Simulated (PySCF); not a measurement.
Isomers of C4H5F3O3, one GFN2-xTB conformer each. Single-point energies are computed at PBE0/pcSseg-1 (PySCF, gas phase, no added dispersion term), electronic only.

| SMILES | GFN2-xTB relative energy (kJ/mol) |
| --- | --- |
| FC(F)(F)OC1OCCO1 | 0.0 |
| CO[C@H](C(=O)O)C(F)(F)F | 94.6 |
| O=C(O)CCOC(F)(F)F | 5.6 |
| COC(=O)COC(F)(F)F | 37.9 |
| FC(F)(F)C1OCOCO1 | 77.9 |

Conformers: `[F:1][C:2]([F:3])([F:4])[O:5][CH:6]1[O:7][CH2:8][CH2:9][O:10]1` with C2–O5–C6–O7 -152°, O5–C6–O7–C8 -85°, C6–O7–C8–C9 -20°, O7–C8–C9–O10 1°, C8–C9–O10–C6 18°; `[CH3:1][O:2][C@H:3]([C:4](=[O:5])[OH:6])[C:7]([F:8])([F:9])[F:10]` with C1–O2–C3–C4 -170°, O2–C3–C4–O5 116°, C3–C4–O6–H 178°; `[O:1]=[C:2]([OH:3])[CH2:4][CH2:5][O:6][C:7]([F:8])([F:9])[F:10]` with O1–C2–O3–H 0°, O1–C2–C4–C5 0°, C2–C4–C5–O6 180°, C4–C5–O6–C7 180°; `[CH3:1][O:2][C:3](=[O:4])[CH2:5][O:6][C:7]([F:8])([F:9])[F:10]` with C1–O2–C3–O4 0°, O2–C3–C5–O6 166°, C3–C5–O6–C7 -84°; `[F:1][C:2]([F:3])([F:4])[CH:5]1[O:6][CH2:7][O:8][CH2:9][O:10]1` with C2–C5–O6–C7 174°, C5–O6–C7–O8 -55°, O6–C7–O8–C9 56°, C7–O8–C9–O10 -56°.

What does PBE0/pcSseg-1 give for the same structures?

```
                 SMILES  PBE0/pcSseg-1 E (Eh)  PBE0/pcSseg-1 (kJ/mol)  GFN2-xTB (kJ/mol)  point group
      O=C(O)CCOC(F)(F)F            -679.91890                     0.0                5.6           Cs
      COC(=O)COC(F)(F)F            -679.89588                    60.4               37.9           C1
CO[C@H](C(=O)O)C(F)(F)F            -679.88401                    91.6               94.6           C1
       FC(F)(F)OC1OCCO1            -679.88227                    96.2                0.0           C1
       FC(F)(F)C1OCOCO1            -679.86445                   142.9               77.9           Cs
```

GFN2-xTB puts FC(F)(F)OC1OCCO1 lowest instead; measured from each level's own lowest isomer, the values differ by up to 96.2 kJ/mol (FC(F)(F)OC1OCCO1: 0.0 against 96.2). As drawn, the lowest has a C=O bond, an O–H bond and a C(=O)–O unit, which the highest lacks. Neighbours about 10 kJ/mol apart or less (CO[C@H](C(=O)O)C(F)(F)F and FC(F)(F)OC1OCCO1) can change places with a better method, another conformer or zero-point energy.

Which frontier levels, dipoles and rotational constants go with these structures?

```json
{"SMILES": "O=C(O)CCOC(F)(F)F", "HOMO (eV, PBE0/pcSseg-1)": "-8.68", "LUMO (eV)": "-0.15", "dipole (D)": "3.34", "A, B, C (MHz)": "3665, 513.7, 491.3"}
{"SMILES": "COC(=O)COC(F)(F)F", "HOMO (eV, PBE0/pcSseg-1)": "-8.54", "LUMO (eV)": "-0.15", "dipole (D)": "4.15", "A, B, C (MHz)": "3178, 710.6, 688.9"}
{"SMILES": "CO[C@H](C(=O)O)C(F)(F)F", "HOMO (eV, PBE0/pcSseg-1)": "-8.29", "LUMO (eV)": "-0.39", "dipole (D)": "1.51", "A, B, C (MHz)": "1656, 1247, 940.6"}
{"SMILES": "FC(F)(F)OC1OCCO1", "HOMO (eV, PBE0/pcSseg-1)": "-8.55", "LUMO (eV)": "1.17", "dipole (D)": "3.93", "A, B, C (MHz)": "2930, 861.2, 816.1"}
{"SMILES": "FC(F)(F)C1OCOCO1", "HOMO (eV, PBE0/pcSseg-1)": "-8.65", "LUMO (eV)": "1.23", "dipole (D)": "3.52", "A, B, C (MHz)": "2779, 954.5, 833.7"}
```

Timing: 5 timed runs behind this (PBE0/pcSseg-1 NMR shielding; inputs of 15 atoms) took 27 to 84 s of wall time each (median 49 s), on one thread of various AMD EPYC, Arm Neoverse and Intel Xeon processors (where recorded). Some hosts were shared with other jobs, which can slow a run.
